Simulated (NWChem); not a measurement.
Species: BNH₃F₃; SMILES of its parts FB(F)F.N

```xyz
8

B      0.0000     0.0000     0.2310
F      0.9264    -0.9665     0.5548
F     -1.3002    -0.3190     0.5548
F      0.3738     1.2855     0.5548
N      0.0000     0.0000    -1.4710
H     -0.6368     0.7244    -1.8314
H     -0.3089    -0.9136    -1.8314
H      0.9457     0.1893    -1.8314
```
Atoms are numbered in this order, from 1.

All runs: NWChem. Pople sets run with spherical d functions. Coordinates come from a PBE-D3(BJ)/def2-SVP optimisation. Static field.

Taking CAM-B3LYP/aug-cc-pVDZ as the yardstick, which of these has the fewest basis functions while keeping “isotropic polarisability (bohr³)” within 5 % of it: CAM-B3LYP/6-31+G*; CAM-B3LYP/6-31G*; CAM-B3LYP/def2-SVP; CAM-B3LYP/def2-SVPD?

CAM-B3LYP/def2-SVPD.
```csv
level,basis functions,isotropic polarisability (bohr³)
CAM-B3LYP/6-31G*,76,20.0
CAM-B3LYP/def2-SVP,85,20.1
CAM-B3LYP/6-31+G*,96,25.1
CAM-B3LYP/def2-SVPD,133,27.9
CAM-B3LYP/aug-cc-pVDZ,142,28.1
```

The yardstick is one finite set, not the basis-set limit.
